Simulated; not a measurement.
All-electron atom: the iodine ion I4+ in [Kr] 4d10 5s2 5p1. All-electron calculation, non-relativistic Kohn-Sham, revTPSS, spin-unpolarised, spherical densities, point nucleus; meta-GGA in the generalised Kohn-Sham scheme; relativity is left out, which matters for an element this heavy. Program: a radial shooting solver on a logarithmic mesh with Libxc functionals.

Normalised radial functions P(r) = r R(r), r in bohr:

r	3d
0.00348	0.0002
0.004642	0.0004
0.006191	0.0010
0.008258	0.0023
0.01101	0.0052
0.01469	0.0115
0.01959	0.0252
0.02613	0.0536
0.03513	0.1123
0.04686	0.2203
0.0625	0.4078
0.08336	0.7011
0.1112	1.0975
0.1483	1.5302
0.1978	1.8479
0.2638	1.8677
0.3546	1.5010
0.473	0.9215
0.6309	0.4040
0.8415	0.1163
1.122	0.0198
1.497	0.0017
1.996	0.0001
2.663	0.0000
3.58	0.0000
4.775	0.0000
6.369	0.0000
8.494	0.0000

3d: eigenvalue -660.35 eV, 0 radial nodes, <r> = 0.289 bohr, 90 % of the charge inside 0.453 bohr.

Cost: the run behind this took 0.16 s of wall time on one thread (processor not recorded).
